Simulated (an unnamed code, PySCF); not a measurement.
Gas-phase reaction R1 + 3 R2 → P1, each structure at its B3LYP-D3(BJ)/def2-SVP stationary point, reached from a drawn start (curvature not checked).
R1: C6H6 (SMILES c1ccccc1), charge 0, multiplicity 1.
P1, C6H12 (SMILES C1CCCCC1) (charge 0, multiplicity 1):
```xyz
18

C     -0.680     1.131    -0.673
C      0.754     1.267    -0.146
C      1.473    -0.087    -0.122
C      0.680    -1.131     0.673
C     -0.754    -1.267     0.146
C     -1.473     0.087     0.122
H     -0.646     0.825    -1.736
H     -1.193     2.106    -0.647
H      1.320     1.991    -0.755
H      0.723     1.677     0.880
H      1.602    -0.446    -1.160
H      2.488     0.024     0.297
H      1.193    -2.106     0.647
H      0.646    -0.825     1.736
H     -1.320    -1.991     0.755
H     -0.723    -1.677    -0.880
H     -1.602     0.446     1.160
H     -2.488    -0.024    -0.297
```
R2, H2 (SMILES [H][H]) (charge 0, multiplicity 1, Z-matrix in Å and degrees):
```
H
H 1 0.7609
```

P less R. No zero-point or thermal terms.

Correlated levels freeze the cores.

Programs: unnamed code; PySCF for the D3/D4 terms. No computed number here is a measurement.

The comparison value is -3.056 eV (CCSD(T)/cc-pVTZ). It is a level with limits of its own, not the exact answer.

Task: Order these levels by how close they come to the comparison value for the reaction energy, closest first: BLYP-D4/def2-TZVPP, PBE-D4/def2-TZVPP, BLYP-D3(BJ)/def2-TZVPP, HF/cc-pVTZ, PBE/def2-TZVPP. Give each level's value less the comparison value.

Result: HF/cc-pVTZ (0.089 eV), PBE-D4/def2-TZVPP (0.173 eV), PBE/def2-TZVPP (0.274 eV), BLYP-D3(BJ)/def2-TZVPP (0.830 eV), BLYP-D4/def2-TZVPP (0.838 eV)
